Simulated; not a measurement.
Species: Sg1.8+. Configuration: [Rn] 5f14 6d3 7s1.2 (fractional occupations, a model configuration).

Calculated with a radial shooting solver on a logarithmic mesh with Libxc functionals: Dirac Kohn-Sham, PBE, spin-unpolarised, spherical densities, finite nucleus; open shells are shared between the two j in proportion to 2j + 1; Fermi nuclear charge, rms radius 5.97 fm (estimated from 0.836 A^(1/3) + 0.57 fm).

Energy parts (Ry):
| part | energy |
|---|---|
| total | -81489.5840 |
| kinetic | 109912.7447 |
| electron-nucleus | -219637.0712 |
| Hartree | 29491.4357 |
| exchange-correlation | -1256.6932 |

Orbitals (lengths in bohr, moments of r in powers of bohr):
| orbital | occ. | eigenvalue (Ry) | <r^2> | <r> | small-component weight |
|---|---|---|---|---|---|
| 1s1/2 | 2 | -12137.01 | 0.0001705 | 0.01088 | 1.79e-01 |
| 2s1/2 | 2 | -2402.494 | 0.002446 | 0.04470 | 4.35e-02 |
| 2p1/2 | 2 | -2334.080 | 0.001613 | 0.03523 | 4.40e-02 |
| 2p3/2 | 4 | -1748.243 | 0.002764 | 0.04757 | 3.45e-02 |
| 3s1/2 | 2 | -633.8828 | 0.01601 | 0.1176 | 1.52e-02 |
| 3p1/2 | 2 | -601.1447 | 0.01410 | 0.1093 | 1.53e-02 |
| 3p3/2 | 4 | -461.3039 | 0.02008 | 0.1313 | 1.25e-02 |
| 3d3/2 | 4 | -409.9835 | 0.01479 | 0.1122 | 1.24e-02 |
| 3d5/2 | 6 | -384.4901 | 0.01633 | 0.1184 | 1.17e-02 |
| 4s1/2 | 2 | -175.6511 | 0.07237 | 0.2528 | 5.83e-03 |
| 4p1/2 | 2 | -159.9840 | 0.07072 | 0.2488 | 5.74e-03 |
| 4p3/2 | 4 | -121.0477 | 0.09543 | 0.2898 | 4.66e-03 |
| 4d3/2 | 4 | -96.51858 | 0.09162 | 0.2820 | 4.44e-03 |
| 4d5/2 | 6 | -89.88141 | 0.09888 | 0.2933 | 4.20e-03 |
| 4f5/2 | 6 | -57.58896 | 0.08676 | 0.2738 | 3.85e-03 |
| 4f7/2 | 8 | -55.68451 | 0.09001 | 0.2791 | 3.76e-03 |
| 5s1/2 | 2 | -43.44236 | 0.2874 | 0.5067 | 2.12e-03 |
| 5p1/2 | 2 | -36.69411 | 0.3018 | 0.5181 | 2.01e-03 |
| 5p3/2 | 4 | -26.08514 | 0.4067 | 0.6018 | 1.58e-03 |
| 5d3/2 | 4 | -16.23638 | 0.4751 | 0.6470 | 1.35e-03 |
| 5d5/2 | 6 | -14.69474 | 0.5155 | 0.6740 | 1.26e-03 |
| 6s1/2 | 2 | -7.79511 | 1.310 | 1.083 | 5.55e-04 |
| 6p1/2 | 2 | -5.60566 | 1.563 | 1.180 | 4.65e-04 |
| 6p3/2 | 4 | -3.75097 | 2.311 | 1.434 | 3.14e-04 |
| 5f5/2 | 6 | -3.49479 | 0.8597 | 0.8517 | 8.02e-04 |
| 5f7/2 | 8 | -3.22255 | 0.9102 | 0.8755 | 7.65e-04 |
| 7s1/2 | 1.2 | -1.48307 | 8.102 | 2.694 | 8.85e-05 |
| 6d3/2 | 1.2 | -1.43023 | 4.654 | 2.008 | 1.53e-04 |
| 6d5/2 | 1.8 | -1.30461 | 5.271 | 2.137 | 1.34e-04 |

The highest occupied level is 6d5/2 at -17.750 eV. The electron density at the nucleus is 2.053e+07 e/bohr^3. Summed over all electrons, <r^2> = 63.21 bohr^2, which gives a Langevin (diamagnetic) susceptibility term of -50.1 x 10^-6 cm^3/mol. The density falls to 0.001 e/bohr^3 at r = 4.17 bohr.

Run time: the run behind this took 0.23 s on one thread (processor not recorded).
